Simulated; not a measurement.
## Telling isomers of C2H5BrSi apart by their spectra

These gas-phase data were calculated for one isomer of C2H5BrSi at B3LYP-D3(BJ)/def2-SVP (harmonic, unscaled wavenumbers; equilibrium rotational constants with average atomic masses):

- rotational constants: 8.342, 1.624, 1.382 GHz
- all wavenumbers above 1500 cm⁻¹: 3199, 3134, 2232, 2231, 2229, 1635

Candidates:

(1) `[SiH3]/C=C\Br`, a singlet
(2) `C=C([SiH3])Br`, a singlet
(3) `[SiH3]/C=C/Br`, a singlet

Question: Which candidate do the data belong to? Where the bands don't settle it, estimate the moments of inertia from typical bond lengths.

Answer: Candidate (1). The rotational constants decide: (2) would give 6.013, 1.992, 1.523 GHz; (3) would give 32.78, 0.9649, 0.9476 GHz.

The same quantities for all candidates:

```
     rotational constants (GHz)         wavenumbers above 1500 cm⁻¹  E above the lowest, B3LYP-D3(BJ)/def2-SVP (kcal/mol)
(1)         8.342, 1.624, 1.382  3199, 3134, 2232, 2231, 2229, 1635                                                   0.4
(2)         6.013, 1.992, 1.523  3227, 3130, 2242, 2242, 2226, 1663                                                   0.1
(3)       32.78, 0.9649, 0.9476  3196, 3152, 2231, 2221, 2219, 1633                                                   0.0
```

Harmonic stretches to hydrogen usually lie a few per cent above observed fundamentals. Programs: an electronic-structure code.

Cost: 6 timed runs behind this (inputs of 9 atoms) took 16 s to 1.9 min of wall time each (median 57 s), on 2 threads of Intel Xeon at 2.7 GHz. Launch command: `dft run input.yaml --threads 2 --pin off --max-ram 5220MiB --events-out events.jsonl --progress --plain --runs-dir runs`. The hosts were shared, so the times are rough. The program was a development build.
